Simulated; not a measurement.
Species: Cr2+. Configuration: [Ar] 3d4 (the NIST ground configuration).

Method: scalar-relativistic Kohn-Sham, r2SCAN, spin-polarised, spherical densities, finite nucleus; open shells are filled with parallel spins first; meta-GGA in the generalised Kohn-Sham scheme; Fermi nuclear charge, rms radius 3.6452 fm; computed with a radial shooting solver on a logarithmic mesh with Libxc functionals.

Energy parts (eV):
| part | energy |
|---|---|
| total | -28573.325 |
| kinetic | 28864.904 |
| electron-nucleus | -67733.568 |
| Hartree | 11614.971 |
| exchange-correlation | -1319.632 |

Orbitals (lengths in bohr, moments of r in powers of bohr; <r^-3> diverges for s and p1/2; r(90%) holds 90 % of the orbital's charge):
| orbital | occ. | eigenvalue (eV) | <r> | r(90%) | <r^2> | <r^-3> |
|---|---|---|---|---|---|---|
| 1s up | 1 | -5923.629 | 0.06356 | 0.114 | 0.005435 | - |
| 1s down | 1 | -5923.671 | 0.06356 | 0.114 | 0.005435 | - |
| 2s up | 1 | -696.9433 | 0.2927 | 0.454 | 0.1013 | - |
| 2s down | 1 | -694.9367 | 0.2921 | 0.453 | 0.1008 | - |
| 2p up | 3 | -587.5663 | 0.2600 | 0.426 | 0.08323 | 361.6 |
| 2p down | 3 | -586.0342 | 0.2593 | 0.425 | 0.08272 | 363.2 |
| 3s up | 1 | -99.5942 | 0.8973 | 1.34 | 0.9281 | - |
| 3s down | 1 | -94.2903 | 0.9010 | 1.35 | 0.9363 | - |
| 3p up | 3 | -69.7097 | 0.9555 | 1.47 | 1.073 | 43.22 |
| 3p down | 3 | -64.4045 | 0.9604 | 1.48 | 1.085 | 42.50 |
| 3d up | 4 | -24.3071 | 1.200 | 2.04 | 1.836 | 3.479 |
| 3d down | 0 | -18.9501 | 1.241 | 2.14 | 2.002 | 3.380 |
| 4s up | 0 | -18.4927 | 2.651 | 3.89 | 7.964 | - |
| 4p up | 0 | -13.0421 | 3.171 | 4.68 | 11.44 | 3.994 |

The highest occupied level is 3d up at -24.307 eV. Spin moment in Bohr magnetons: 4. The electron density at the nucleus is 1.15e+04 e/bohr^3 (large components only). For comparison, the ionisation energy in NIST's Atomic Spectra Database is 30.96 eV (measured). In exact Kohn-Sham theory the highest level is minus the ionisation energy, but local and semilocal functionals leave it too shallow, through self-interaction and a potential that decays too fast; potentials with the right tail come closer. Summed over all electrons, <r^2> = 16.39 bohr^2, which gives a Langevin (diamagnetic) susceptibility term of -13 x 10^-6 cm^3/mol. The density falls to 0.001 e/bohr^3 at r = 3.07 bohr. The spin density at the nucleus is -0.986 e/bohr^3 (1s 0.033, 2s -2.028, 3s 1.009).

Time and hardware: the run behind this took 0.19 s (wall time) on one thread (processor not recorded).
